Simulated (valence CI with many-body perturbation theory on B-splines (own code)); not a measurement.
Pa LIX in brief

Computed by valence CI with perturbative core correlation (CI+MBPT): five valence electrons over a frozen Dirac-Fock core [Ar] 3d10, radial functions for each j: 11 s, 11 p, 10 d, 8 f, 5 g, 2 h, with the one-electron correlation potential Σ1 (screened to all orders), the two-electron term Σ2, the three-electron term Σ3, Breit, model QED; selected single and double excitations, second order for the rest, scaled by the run's own slope (own B-spline code, finite nucleus).

No measured spectrum was set against this ion. As an estimate, large intervals hold to a few tenths of a per cent, small ones and those within an open d or f shell to about a per cent. Among the levels kept, up to 2000 cm⁻¹ of a level comes from second order outside the variational space, and about a tenth of that is noise between levels of different J, which matters for small intervals.

Levels are named by their leading jj configuration (3d3/2^4 stands for four electrons in 3d with j = 3/2), which in mixed levels can hold well under half, so a name can repeat and another be missing.

Rates and lifetimes use the calculated energies. Strong lines usually hold to 10 to 20 %, long lifetimes can be off by a factor of two.

Q: What is the ground level?

A: (4s^2 4p1/2^2 4p3/2) J=3/2, composition 49 % 4s²4p³ ²P° + 27 % 4s²4p³ ²D° + 24 % 4s²4p³ ⁴S°, g = 1.340.

Q: What is the ionisation energy?

A: 3711.5 eV; NIST lists 3709 ± 6 eV (theoretical).

Q: Among levels below 1056.9 eV, which E1 lines absorb most strongly from the ground level?

A: to (4s^2 4p1/2 4p3/2 4d3/2) J=5/2 at 2.361 nm, f = 0.798; to (4s^2 4p1/2 4p3/2 4d3/2) J=3/2 at 2.348 nm, f = 0.730; to (4s 4p1/2^2 4p3/2^2) J=3/2 at 2.745 nm, f = 0.311.

Q: Name the longest-lived excited levels whose lifetime is computed, and their main decay.

A: (4s^2 4p1/2 4p3/2 4d5/2) J=9/2 at 565.8 eV lives 88.9 ns, mostly by E2 to (4s^2 4p1/2^2 4d5/2) J=5/2; (4s^2 4p1/2 4p3/2^2) J=5/2 at 290.1 eV lives 15.1 ns, mostly by M1 to (4s^2 4p1/2^2 4p3/2) J=3/2; (4s^2 4p1/2 4p3/2^2) J=1/2 at 299.4 eV lives 7.50 ns, mostly by M1 to (4s^2 4p1/2^2 4p3/2) J=3/2.

Q: How well does LS coupling describe the low levels?

A: Among the lowest 20 levels the leading LS term, summed over configurations, holds 54 % on average. For single configurations the figures are 53 % in LS and 97 % in jj coupling. Terms mix most in the J = 5/2 level at 286.0 eV, where the leading one holds 34 %.

Run time: the run behind this took 9.3 min of wall time on one thread of Arm Neoverse N1. The host was shared, so the time is rough.
